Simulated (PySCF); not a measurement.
**Diatomics of F with the halogens**

PBE0 with triple-zeta basis sets in PySCF, for the lowest determinant that a PBE0 search found; no spin–orbit coupling. De refers to high-spin ground-configuration atoms. A positive dipole means M(−)F(+).

```json
{"M": "F", "basis": "x2c-TZVPPall", "state (unpaired electrons)": "singlet (closed shell)", "Re (Å)": "1.376", "ωe (cm⁻¹)": "1100", "De (eV)": "1.53", "μ (D)": "n/a"}
{"M": "Cl", "basis": "x2c-TZVPPall", "state (unpaired electrons)": "singlet (closed shell)", "Re (Å)": "1.621", "ωe (cm⁻¹)": "826", "De (eV)": "2.62", "μ (D)": "-0.92"}
{"M": "Br", "basis": "def2-TZVPP", "state (unpaired electrons)": "singlet (closed shell)", "Re (Å)": "1.753", "ωe (cm⁻¹)": "702", "De (eV)": "2.63", "μ (D)": "-1.36"}
{"M": "I", "basis": "def2-TZVPP", "state (unpaired electrons)": "singlet (closed shell)", "Re (Å)": "1.904", "ωe (cm⁻¹)": "636", "De (eV)": "2.86", "μ (D)": "-1.91"}
{"M": "At", "basis": "def2-TZVPP", "state (unpaired electrons)": "singlet (closed shell)", "Re (Å)": "1.999", "ωe (cm⁻¹)": "592", "De (eV)": "2.80", "μ (D)": "-2.56"}
```

The shortest bond is that of F2 (1.376 Å), the longest that of AtF (1.999 Å).

The rows differ in basis set, which adds steps of its own.

Relativity is treated differently too: F spin-free X2C; Cl spin-free X2C; Br no relativity; I scalar-relativistic core potentials; At scalar-relativistic core potentials.

Down a group bonds as a rule get longer and wavenumbers fall, partly through the reduced mass; this series shows no clear exception.

Spin–orbit coupling is left out, which matters for elements this heavy, above all for dissociation energies.
